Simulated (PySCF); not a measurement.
# Finite-field polarisability of W²⁺ (tungsten, charge +2)

[Xe] 4f14 5d4, high-spin 5D determinant. All numbers are calculated (PySCF 2.14, scalar relativity through the core potential, in aug-cc-pVTZ-PP with ECP60MDF (6s6p5d3f2g, 88 functions)). Frozen: 5s2 5p6. Energy changes in a uniform field (μhartree):

```json
{"axis": "x", "F (au)": "0.0042", "HF": "-100.516", "MP2": "-101.957", "CCSD": "-102.811", "CCSD(T)": "-102.957"}
{"axis": "x", "F (au)": "0.0084", "HF": "-407.811", "MP2": "-417.046", "CCSD": "-420.947", "CCSD(T)": "-421.630"}
{"axis": "z", "F (au)": "0.0038", "HF": "-102.015", "MP2": "-102.966", "CCSD": "-104.015", "CCSD(T)": "-104.192"}
{"axis": "z", "F (au)": "0.0076", "HF": "-408.592", "MP2": "-412.381", "CCSD": "-416.607", "CCSD(T)": "-417.318"}
```

By symmetry the remaining axis equals x.

(1) Derive α along x at CCSD(T) from the two fields.

(2) And the mean polarisability at each level?

Spin-orbit coupling, absent here, splits the open shell strongly.

## Answers

(1) With ΔE = −αF²/2 − γF⁴/24, α = −(16 ΔE(F) − ΔE(2F))/(6F²) = 11.58 bohr³.

(2) The components xx, yy, zz at CCSD(T) are 11.58, 11.58, 14.42, the third axis being equal by symmetry to one of the two computed. Means: HF 12.27, MP2 12.40, CCSD 12.51, CCSD(T) 12.53 bohr³.
